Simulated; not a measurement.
Reactions of `C[CH2][GeH]([F])[Cl]`.

Program: an electronic-structure code. Geometries: PBE0-D4/def2-TZVP. ΔE: electronic, gas phase. CCSD(T)/CBS is the MP2 limit (def2-TZVPP, def2-QZVPP) plus CCSD(T) − MP2 in def2-TZVPP, frozen cores. This one scheme is used for every species, atoms too. No spin–orbit coupling; open shells (•) take unrestricted orbitals. Spin–orbit coupling would lower the free atoms: a little for C, Cl, F; clearly for Ge. Elements past krypton have def2 core potentials. For Ge, I outer-core shells are correlated without core-valence functions, so the limit isn't a true one: a few kJ/mol of doubt a bond, and 10 to 20 or more in all where bonds break to atoms. Scalar relativity is left out up to krypton. One conformer a species, not always the lowest.

(1) Order these by ΔE at CCSD(T)/CBS, lowest first. (Estimate.)
A. `C[CH2][GeH]([F])[Cl]` + H₂ → `C[CH2][GeH2][Cl]` + H–F
B. `C[CH2][GeH]([F])[Cl]` + HI → `[F][GeH]([Cl])[I]` + `CC`
C. `C[CH2][GeH]([F])[Cl]` → `FC[CH](Cl)[GeH3]`
D. `C[CH2][GeH]([F])[Cl]` → `[CH3][GeH]([F])[Cl]` + `[CH2]` (triplet)
E. `C[CH2][GeH]([F])[Cl]` + `N=C=O` → `O=C=[N][GeH]([F])[Cl]` + `CC`
F. `C[CH2][GeH]([F])[Cl]` + `O[SiH3]` → `[F][GeH]([Cl])[O][SiH3]` + `CC`
G. `C[CH2][GeH]([F])[Cl]` → 2 C• + Cl• + F• + Ge• + 6 H•
H. `C[CH2][GeH]([F])[Cl]` + `CSS` → `CCSSC` + `[F][GeH2][Cl]`

Largest T1 diagnostic: 0.018, for `N=C=O`.

## Answers

(1) B (-0.80 eV), F (-0.59 eV), E (-0.49 eV), H (+0.36 eV), A (+0.48 eV), C (+3.07 eV), D (+4.44 eV), G (+41.14 eV).

Wall times of runs on species here (2 to 13 atoms): PBE0-D4/def2-TZVPP single point (17 runs), 0.05 to 6.5 s each; PBE0-D4/def2-TZVP vibrational analysis (15 runs), 0.15 s to 3.6 min each. They ran on 2 to 4 threads of various AMD EPYC, Arm Neoverse and Intel Xeon processors (where recorded). Some hosts were shared with other jobs. The program was a development build.
